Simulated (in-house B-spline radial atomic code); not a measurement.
Settings and results of a run for the nobelium ion No²⁺ (an excited or competing configuration). Method: Dirac-Hartree-Fock, average of the jj configuration, Fermi nucleus of rms radius 5.89892 fm. Calculated with a radial B-spline atomic code at the basis-set limit.

In the input, a minus or plus after the letter marks the j = l - 1/2 or j = l + 1/2 subshell.

Command:
```bash
python run_scf.py task.json out
```
Settings (nuclear radius in fm, mass in u):
```
Z                102
configuration    1s2 2s2 2p6 3s2 3p6 3d10 4s2 4p6 4d10 4f14 5s2 5p6 5d10 5f14 6s2 6p-1 6p+4 7f+1
hamiltonian      dirac
method           hf
spin_polarised   False
nucleus          fermi
rms_radius       5.89892
atomic_mass      259.101
speed_of_light   137.035999084
```

Output (hartree, bohr):
```
 radial grid: 80 intervals, B-splines of order 8, outer radius 60 bohr

 iter        energy (Eh)    residual
    1      -36734.256981    2.66e+00
    2      -36737.758592    2.29e-01
    3      -36738.113920    7.86e-02
    4      -36738.136507    3.23e-02
    5      -36738.139236    7.33e-03
    6      -36738.139528    1.06e-03
    7      -36738.139535    3.49e-04
    8      -36738.139538    3.59e-05
    9      -36738.139538    5.71e-06
   10      -36738.139538    6.92e-07

 total energy                    -36738.13954
 kinetic                           47940.8921
 electron-nucleus                 -97536.8279
 electron-electron                 12857.7963

 first-order corrections (not in the total)
   Gaunt                            61.6371
   retardation                      -6.4005
   frequency dependence             -1.6570
   self-energy                      54.0005
   Uehling                         -16.0247
   Wichmann-Kroll                    0.9473
   recoil                            0.0415

 orbital      occ     eigenvalue          <r>       <r^2>       <1/r>       r_max    small
 1s1/2      2.000     -5527.6968    0.0116198 0.000192863     149.405    0.006638  1.63e-01
 2s1/2      2.000     -1083.8076    0.0478269  0.00278751     38.7709     0.04112  3.92e-02
 2p1/2      2.000     -1048.3461    0.0381051  0.00187154     38.8087     0.02836  3.95e-02
 2p3/2      4.000      -809.7669    0.0497605  0.00302276     25.7007     0.03866  3.18e-02
 3s1/2      2.000      -286.3714      0.12524   0.0181325     13.9037      0.1169  1.37e-02
 3p1/2      2.000      -270.0665     0.116938   0.0161126     13.8224      0.1075  1.37e-02
 3p3/2      4.000      -213.1532     0.137682   0.0220902     10.3503      0.1275  1.14e-02
 3d3/2      4.000      -188.1001     0.118163   0.0164002     10.2322     0.09737  1.13e-02
 3d5/2      6.000      -177.4107     0.124086   0.0179586     9.61495      0.1025  1.07e-02
 4s1/2      2.000       -79.5863     0.269912   0.0824038     5.94572      0.2591  5.13e-03
 4p1/2      2.000       -71.9312     0.266766   0.0811674      5.8387      0.2543  5.04e-03
 4p3/2      4.000       -56.1785     0.304928    0.105697      4.6837      0.2914  4.22e-03
 4d3/2      4.000       -44.2023     0.298342    0.102542     4.50448      0.2781  3.99e-03
 4d5/2      6.000       -41.4245     0.309331    0.110001     4.28654      0.2884  3.79e-03
 4f5/2      6.000       -25.6547     0.291363   0.0984119     4.04318      0.2401  3.43e-03
 4f7/2      8.000       -24.8826     0.296583    0.101812     3.96161      0.2446  3.34e-03
 5s1/2      2.000       -19.7737     0.550555    0.338954     2.67216      0.5268  1.75e-03
 5p1/2      2.000       -16.5006     0.567251    0.361593     2.55639      0.5371  1.65e-03
 5p3/2      4.000       -12.4143     0.645825    0.468335     2.12606      0.6092  1.34e-03
 5d3/2      4.000        -7.5813     0.704518    0.564046     1.90455       0.643  1.12e-03
 5d5/2      6.000        -6.9679     0.733435    0.611422     1.81314      0.6666  1.04e-03
 5f5/2      6.000        -1.5280     0.989437     1.17782     1.33361      0.7747  6.01e-04
 5f7/2      8.000        -1.4443      1.02512     1.26915     1.28761      0.7932  5.65e-04
 6s1/2      2.000        -3.6963      1.21805     1.66126     1.11103       1.109  4.28e-04
 6p1/2      1.000        -2.6947      1.32944     1.98779     1.00873       1.191  3.62e-04
 6p3/2      4.000        -1.9501      1.58782     2.83394     0.81131       1.402  2.46e-04
 7f7/2      1.000        -0.1789      10.5957     127.124    0.121318       11.02  7.12e-06
```

Run time, properties included: 1.9 s on 1 thread of Arm Neoverse V1, with other jobs on the host.

For the Dirac Hamiltonian the kinetic term is c α·p + (β - 1)c².
